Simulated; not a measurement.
ClGaH₅NSi₂ (`N[SiH]1[SiH2][Ga]1[Cl]`). The species carries charge 0 and has multiplicity 1.

Z-matrix (Å, degrees):
```
Si
Si 1 2.310
Ga 1 2.437 2 61.7
N 1 1.704 2 131.3 3 137.3
H 1 1.493 2 110.2 3 -86.7
H 2 1.499 1 132.0 3 159.9
H 2 1.510 1 99.3 3 -77.3
Cl 3 2.153 1 162.2 2 173.6
H 4 1.006 1 122.3 2 -44.0
H 4 1.007 1 122.4 2 155.4
```

List the harmonic frequencies (cm⁻¹, unscaled) at PBE0-D4/def2-TZVP. (Estimate.)

The program gave: 46, 76, 128, 139, 220, 244, 283, 304, 352, 419, 447, 513, 561, 630, 713, 877, 886, 941, 1572, 2100, 2142, 2184, 3609, 3713.

Is this a minimum?

Yes, all 24 modes are real.

Give the ideal-gas thermochemistry at 298.15 K and 1 bar (rigid rotor, harmonic oscillator; point group C1, symmetry number 1).

Zero-point energy 138.2 kJ/mol; H(298) − E = 165.4 kJ/mol; entropy 407.9 J/(mol·K), of which translation 173.6, rotation 123.1, vibration 111.1; G(298) − E = 43.7 kJ/mol. Modes under 100 cm⁻¹ are hindered rotations or soft bends, so the harmonic entropy is rough.

Rotational constants (cm⁻¹)?

0.1129, 0.02867, 0.02368.

Wall-clock times of runs on this molecule (10 atoms): PBE0-D4/def2-TZVP relaxation, 1.9 min; PBE0-D4/def2-TZVP vibrational analysis, 3.8 min. They ran on 4 threads of Arm Neoverse V1. The hosts were shared, so the times are rough. The program was a development build.
